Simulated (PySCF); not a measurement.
Job file and geometry (Å, from GFN2-xTB) of an NMR shielding run on SMILES c1(P(CC)C)ccncc1, C$_{8}$H$_{12}$NP, GIAO PBE0/pcSseg-1 NMR shielding, non-relativistic, gas phase in PySCF; density fitting, a coarse starting grid and PySCF grid level 2 are the driver's defaults:

```
$ OMP_NUM_THREADS=1 python probes_run.py task.json out

{"job": {"kind": "nmr", "xc": "PBE0", "basis": "pcSseg-1"}, "charge": 0, "multiplicity": 1}
C     -3.206415     0.478362     0.422166
C     -1.704097     0.633379     0.624644
P     -0.770132     0.285985    -0.950996
C     -0.989743    -1.555856    -1.002990
C      0.956466     0.285555    -0.323807
C      1.939380    -0.278799    -1.136187
C      3.256218    -0.260558    -0.714052
N      3.647303     0.282275     0.427469
C      2.722858     0.841410     1.187291
C      1.375398     0.878688     0.862490
H     -3.742838     0.773482     1.322315
H     -3.545590     1.104488    -0.400989
H     -3.467027    -0.553220     0.197068
H     -1.352483    -0.028214     1.422291
H     -1.489978     1.667974     0.906344
H     -0.356392    -1.973409    -1.782265
H     -2.025247    -1.778323    -1.252150
H     -0.735776    -2.009035    -0.045295
H      1.675873    -0.719915    -2.086609
H      4.042055    -0.699159    -1.315796
H      3.081302     1.282689     2.109100
H      0.678456     1.361584     1.529108
```

Problem. Write the output of this run.

Solution. 
```
coarse grid: 18816 points
cycle   1  E = -707.4310312650  dE =  1.439e+00  |g| = 4.568e-01  |ddm| = 4.439e+00
cycle   2  E = -707.4213012842  dE =  9.730e-03  |g| = 5.161e-01  |ddm| = 9.991e-01
cycle   3  E = -707.4851599159  dE = -6.386e-02  |g| = 7.910e-02  |ddm| = 5.123e-01
cycle   4  E = -707.4860482750  dE = -8.884e-04  |g| = 4.758e-02  |ddm| = 1.109e-01
cycle   5  E = -707.4865750348  dE = -5.268e-04  |g| = 1.176e-02  |ddm| = 6.223e-02
cycle   6  E = -707.4866102271  dE = -3.519e-05  |g| = 3.661e-03  |ddm| = 1.521e-02
cycle   7  E = -707.4866132576  dE = -3.031e-06  |g| = 8.771e-04  |ddm| = 3.595e-03
final grid: 177048 points
cycle   8  E = -707.5461062129  dE = -6.132e-05  |g| = 1.061e-02  |ddm| = 5.960e-02
cycle   9  E = -707.5460953964  dE =  1.082e-05  |g| = 1.257e-02  |ddm| = 2.044e-02
cycle  10  E = -707.5461347521  dE = -3.936e-05  |g| = 1.392e-03  |ddm| = 1.167e-02
cycle  11  E = -707.5461351964  dE = -4.443e-07  |g| = 5.498e-04  |ddm| = 2.051e-03
cycle  12  E = -707.5461352689  dE = -7.256e-08  |g| = 1.304e-04  |ddm| = 6.778e-04
cycle  13  E = -707.5461352732  dE = -4.272e-09  |g| = 3.669e-05  |ddm| = 1.813e-04
cycle  14  E = -707.5461352735  dE = -3.154e-10  |g| = 9.052e-06  |ddm| = 4.752e-05
converged SCF energy = -707.5461352735

GIAO shielding tensors (ppm)
atom      isotropic    diamagn.    paramagn.     s11        s22        s33       span
  0 C      175.696     245.076     -69.380    166.980    172.119    187.989     21.008
  1 C      160.632     257.134     -96.503    150.278    161.147    170.470     20.192
  2 P      369.314     969.791    -600.477    302.877    364.146    440.919    138.043
  3 C      169.434     255.073     -85.639    157.316    164.505    186.482     29.166
  4 C       24.299     267.364    -243.064    -60.283    -44.915    178.097    238.380
  5 C       55.380     255.850    -200.470    -58.877     53.831    171.187    230.064
  6 C       32.650     251.157    -218.507    -76.428     28.330    146.048    222.476
  7 N      -86.229     332.616    -418.845   -398.896   -167.588    307.797    706.693
  8 C       31.473     251.267    -219.794    -78.073     27.092    145.401    223.474
  9 C       60.314     256.305    -195.991    -52.012     55.864    177.090    229.102
 10 H       30.094      27.394       2.700     24.635     27.425     38.223     13.588
 11 H       30.492      28.836       1.656     25.836     28.401     37.240     11.404
 12 H       30.636      29.874       0.762     24.960     30.643     36.304     11.344
 13 H       30.244      35.850      -5.606     25.706     30.434     34.592      8.886
 14 H       29.592      34.665      -5.073     23.536     29.662     35.578     12.043
 15 H       30.269      32.826      -2.557     25.087     28.517     37.202     12.115
 16 H       30.259      31.851      -1.592     24.557     28.914     37.305     12.748
 17 H       30.737      33.703      -2.966     27.489     28.845     35.878      8.390
 18 H       24.385      34.207      -9.822     20.576     21.455     31.123     10.547
 19 H       22.879      28.341      -5.461     18.696     22.613     27.328      8.632
 20 H       22.858      29.251      -6.393     18.576     22.450     27.549      8.973
 21 H       24.488      36.167     -11.679     20.007     22.036     31.421     11.414
```

Size and cost of the density-fitted run: 237 basis functions, 110 s wall time on 1 thread of an Arm Neoverse N1, shared host; peak memory 1.1 GiB.
